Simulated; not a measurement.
Program: an electronic-structure code. Geometries: PBE0-D4/def2-TZVP. ΔE: electronic, gas phase. CCSD(T)/CBS is the MP2 limit (def2-TZVPP, def2-QZVPP) plus CCSD(T) − MP2 in def2-TZVPP, frozen cores. This one scheme is used for every species. DFT in def2-TZVPP. B3LYP here is the variant with VWN-RPA as its local correlation; programs differ in this. For Se outer-core shells are correlated without core-valence functions, which leaves a few kJ/mol of doubt a bond. Scalar relativity is left out up to krypton. Each species was taken in one conformer, which may not be the lowest.

`C=C([SeH])BF` + H₂S → `C=C(S)[SeH]` + `BF`  (substitution at a C–B bond)

`C=C([SeH])BF`:

Cartesian coordinates in Å:
```
C -0.147 -1.360 0.556
C 0.111 -0.251 -0.148
Se 1.035 -0.338 -1.809
B -0.366 1.097 0.432
F -0.146 2.235 -0.208
H 0.143 -2.358 0.240
H -0.676 -1.281 1.500
H 0.996 1.109 -2.042
H -0.948 1.147 1.479
```

H₂S:

```xyz
3

S    -0.324   -0.396    0.349
H     0.964   -0.320   -0.017
H    -0.639    0.716   -0.331
```

`C=C(S)[SeH]`:

```xyz
8

C    -0.241   -1.375   -0.227
C     0.008   -0.091    0.017
S     0.115    0.515    1.660
Se    0.248    1.130   -1.429
H    -0.247   -2.101    0.578
H    -0.450   -1.724   -1.230
H     1.077    1.424    1.433
H    -0.510    2.222   -0.803
```

`BF`:

Z-matrix (Å, degrees):
```
B
F 1 1.317
H 1 1.197 2 117.8
H 1 1.198 2 117.8 3 -180.0
```

Q: Is it downhill or uphill in electronic energy at CCSD(T)/CBS, and by how much? (Estimate.)

A: Computed: Uphill: ΔE = +75.9 kJ/mol.

Q: What do these levels give: BLYP-D4, r2SCAN0-D4, revPBE, B3LYP, LC-ωPBE, RPA@PBE/def2-TZVPP? (Estimate.)

A: Computed: BLYP-D4 72.6, r2SCAN0-D4 80.3, revPBE 74.0, B3LYP 78.5, LC-ωPBE 76.5, RPA@PBE/def2-TZVPP 75.1 kJ/mol.

Largest T1 diagnostic among the species: 0.013.

From BLYP to BHLYP (50 % exact exchange), in def2-TZVPP and without D4, ΔE moves by +4.8 kJ/mol. The D4 term adds −3.0 kJ/mol with B3LYP and −1.4 kJ/mol with PBE0; it sums over pairs of atoms, weighted by their polarisabilities, and B3LYP, whose exchange is more repulsive, gets the larger term. At CCSD(T), def2-SVP lies +3.4 kJ/mol from the extrapolated value and def2-TZVPP +1.9 kJ/mol.

Wall times of runs on species here (3 to 9 atoms): BLYP-D4/def2-TZVPP single point (4 runs), 0.2 to 2.3 s each on 2 to 4 threads; CCSD(T)/def2-SVP single point (4 runs), 0.15 to 8 s each on 2 to 4 threads; LC-wPBE/def2-TZVPP single point (2 runs), 2.3 to 2.7 s each on 4 threads; CCSD(T)/def2-QZVPP single point (2 runs), 4.8 to 8 s each on 2 threads; MP2/def2-QZVPP single point (2 runs), 20 to 27 s each on 4 threads; PBE0-D4/def2-TZVP vibrational analysis (4 runs), 2.1 s to 2.3 min each on 2 to 4 threads. They ran on AMD EPYC 7B13 or Arm Neoverse V1 (where recorded). Some hosts were shared with other jobs. The program was a development build.
